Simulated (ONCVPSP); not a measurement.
**Transferability test, ONCV potential for titanium (Ti)**

Ti, optimised norm-conserving Vanderbilt (ONCV), made with ONCVPSP 4.0.1 (PBEsol, scalar-relativistic). Core [Ne], reference 3s2 3p6 3d2 4s2. Waves: 3s+4s: rc 1.70 bohr, ncon 3, nbas 7, qcut 6.8 1/bohr, 2 projectors; 3p: rc 1.60 bohr, ncon 4, nbas 8, qcut 9.3 1/bohr, 2 projectors, debl 1 Ha; 3d: rc 1.95 bohr, ncon 4, nbas 8, qcut 7 1/bohr, 1 projector. Local part: polynomial inside 1.10 bohr (lpopt 5, dvloc0 0 Ha). Core correction: Teter function, fcfact 5.5, rcfact 1.1.

In the p channel the program set the typed energies aside and used -1.425, 0.250 Ha.

Energies are relative to the spin-unpolarised reference configuration 3s2 3p6 3d2 4s2; without spin polarisation the order of configurations can differ from experiment. Not all tests gave a result: 1 of 4 tests not solved or not reliable.

```
valence configuration  charge  ΔE all-electron (eV)  error AE − PS (meV)
      3s2 3p6 3d2 4s1      +1                 7.359                 -0.1
      3s2 3p6 3d2 4s0      +2                20.830                 -1.3
      3s2 3p6 3d1 4s0      +3                47.727                  +78
```

Levels in the configuration 3s2 3p6 3d1 4s0:

| level | all-electron (eV) | pseudo (eV) |
| --- | --- | --- |
| 3s | -94.836 | -94.728 |
| 3p | -70.810 | -70.674 |
| 3d | -34.645 | -34.357 |

The ONCVPSP run behind this took 3.6 s (wall time) on one thread (processor not recorded).
